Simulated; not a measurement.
cis-[Ni(H2O)2(en)2]2+ (C₄H₂₀N₄NiO₂²⁺) was relaxed with PBE-D4 (def2-SVP) in these states: charge +1 doublet, charge +2 singlet, charge +2 triplet. The geometries follow in no particular order.

A:

Cartesian coordinates in Å:
```
Ni -0.3652 0.4145 -0.5310
O 0.7822 -1.3545 3.0638
H 1.2927 -0.9008 3.7668
H 0.4205 -2.1450 3.5166
O 1.9916 -1.7561 0.6160
H 1.8004 -1.7357 1.5871
H 2.7263 -2.3895 0.5020
N -0.8705 0.3903 1.3411
C -0.6793 1.7532 1.9261
C -1.0533 2.7595 0.8575
N -0.3096 2.3561 -0.3784
H -1.8703 0.1307 1.4079
H -0.3523 -0.3051 1.9290
H -1.2770 1.8900 2.8506
H 0.3898 1.8565 2.2041
H -2.1384 2.7179 0.6318
H -0.8147 3.8005 1.1573
H 0.6770 2.6624 -0.2975
H -0.6833 2.8714 -1.1925
N -0.3773 -1.5053 -0.6601
C -0.3419 -1.9296 -2.0878
C 0.5872 -0.9601 -2.7891
N 0.1151 0.4124 -2.4126
H 0.5357 -1.7831 -0.1757
H -1.1466 -1.9837 -0.1665
H 0.0051 -2.9791 -2.1895
H -1.3665 -1.8781 -2.5119
H 1.6257 -1.0711 -2.4177
H 0.5988 -1.0981 -3.8895
H -0.7258 0.6469 -2.9712
H 0.8241 1.1126 -2.6866
```

B:

```xyz
31

Ni   -0.080   -0.308    0.252
O     0.954   -2.076    1.046
H     0.542   -2.943    1.236
H     1.870   -2.164    1.375
O    -1.748   -1.015    1.493
H    -1.664   -1.466    2.357
H    -2.701   -1.063    1.284
N     1.592    0.092   -0.974
C     1.601   -0.942   -2.045
C     0.177   -1.153   -2.539
N    -0.688   -1.502   -1.381
H     1.549    1.028   -1.407
H     2.497    0.084   -0.480
H     2.273   -0.671   -2.885
H     1.991   -1.881   -1.601
H    -0.216   -0.220   -2.996
H     0.154   -1.928   -3.333
H    -0.531   -2.492   -1.135
H    -1.679   -1.456   -1.660
N     0.524    0.872    1.897
C     0.110    2.273    1.621
C    -1.262    2.260    0.965
N    -1.207    1.404   -0.252
H     0.025    0.536    2.736
H     1.521    0.848    2.159
H     0.094    2.898    2.539
H     0.861    2.728    0.941
H    -2.009    1.817    1.654
H    -1.598    3.293    0.736
H    -0.785    1.941   -1.026
H    -2.166    1.205   -0.577
```

C:

```xyz
31

Ni    0.165   -0.074   -0.023
O     2.428   -0.002   -0.130
H     2.515   -0.985    0.041
H     3.030    0.422    0.511
O     1.723   -2.488    0.382
H     1.823   -3.290   -0.168
H     0.929   -1.953   -0.021
N    -0.125    2.191   -0.066
C     0.395    2.533   -1.403
C    -0.058    1.498   -2.430
N     0.414    0.153   -2.033
H    -1.115    2.470   -0.002
H     0.355    2.758    0.645
H     0.098    3.547   -1.754
H     1.504    2.525   -1.349
H    -1.169    1.475   -2.477
H     0.299    1.798   -3.440
H     1.441    0.106   -2.133
H     0.030   -0.555   -2.672
N     0.272   -0.623    1.955
C    -1.105   -0.872    2.425
C    -1.890   -1.555    1.309
N    -1.818   -0.721    0.087
H     0.818   -1.503    1.965
H     0.754    0.020    2.598
H    -1.147   -1.489    3.349
H    -1.572    0.106    2.668
H    -1.424   -2.534    1.077
H    -2.933   -1.753    1.642
H    -2.489    0.060    0.168
H    -2.146   -1.267   -0.721
```

Q: Judge from the bond lengths which geometry belongs to which state (an estimate).

A: A is the charge +2 singlet (Ni1–O2 4.168 Å, Ni1–O5 3.403 Å, Ni1–N8 1.939 Å); B is the charge +2 triplet (Ni1–O2 2.196 Å, Ni1–O5 2.196 Å, Ni1–N8 2.111 Å); C is the charge +1 doublet (Ni1–O2 2.267 Å, Ni1–O5 2.902 Å, Ni1–N8 2.283 Å).

The restricted singlet is unstable towards broken spin symmetry in Hartree–Fock (as tested in another run); at PBE-D4/def2-SVP this wasn't settled. At PBE0-D4/def2-TZVP a triplet lies 0.17 eV below the charge +2 singlet. The name describes the triplet; other states may take another shape. The charge +2 singlet has come apart into loosely held pieces. The charge +1 doublet has come apart into loosely held pieces.

Run times: 3 timed runs behind this (PBE-D4/def2-SVP relaxation; inputs of 31 atoms) took 31 s to 2.9 min of wall time each, on one NVIDIA H100 GPU, with 2 threads of AMD EPYC 7R13. Launch command: `dft run in.yaml --threads 2 --pin off --events-out ev --progress --plain --max-ram 22528MiB --backend cuda --devices 0, --max-vram 18GiB`. The hosts and some GPUs were shared, and the program was a development build.
